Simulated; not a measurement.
One change: `CNB(F)[SiH3]` becomes `CB(F)[SiH3]`.

PBE0-D4/def2-TZVP geometries, multiplicity 1. Each molecule was computed in one conformer, which needn't be the lowest.

```csv
property,`CNB(F)[SiH3]`
LUMO energy (PBE0/def2-TZVPP) / eV,-0.19
HOMO energy (ωB97M-V/def2-TZVPP) / eV,-10.26
HOMO energy (B3LYP/def2-TZVPP) / eV,-7.70
HOMO energy (PBE0/def2-TZVPP) / eV,-7.93
size of the dipole moment (B3LYP/def2-TZVPP) / D,2.77
HOMO–LUMO gap (ωB97M-V/def2-TZVPP) / eV,11.96
```

Question: Give the same properties after the change, and the shifts. (Estimate.)

Answer: Computed: 
| property | `CB(F)[SiH3]` | shift |
| --- | --- | --- |
| LUMO energy (PBE0/def2-TZVPP) / eV | -1.22 | -1.03 |
| HOMO energy (ωB97M-V/def2-TZVPP) / eV | -10.12 | 0.14 |
| HOMO energy (B3LYP/def2-TZVPP) / eV | -7.76 | -0.06 |
| HOMO energy (PBE0/def2-TZVPP) / eV | -7.95 | -0.02 |
| size of the dipole moment (B3LYP/def2-TZVPP) / D | 1.33 | -1.44 |
| HOMO–LUMO gap (ωB97M-V/def2-TZVPP) / eV | 10.91 | -1.05 |

Dipoles are sizes alone; their direction can turn.

B3LYP here is the variant with VWN-RPA as its local correlation; programs differ in this.

Positive LUMOs are unbound, so they and the gaps depend on the basis.

Wall times of runs on species here (10 to 12 atoms): PBE0-D4/def2-TZVPP single point (2 runs), 2.7 to 3.4 s each on 2 to 4 threads; PBE0-D4/def2-TZVP vibrational analysis, 2.4 min on 2 threads. The processor was Arm Neoverse V2 (where recorded). Some hosts were shared with other jobs. The program was a development build.
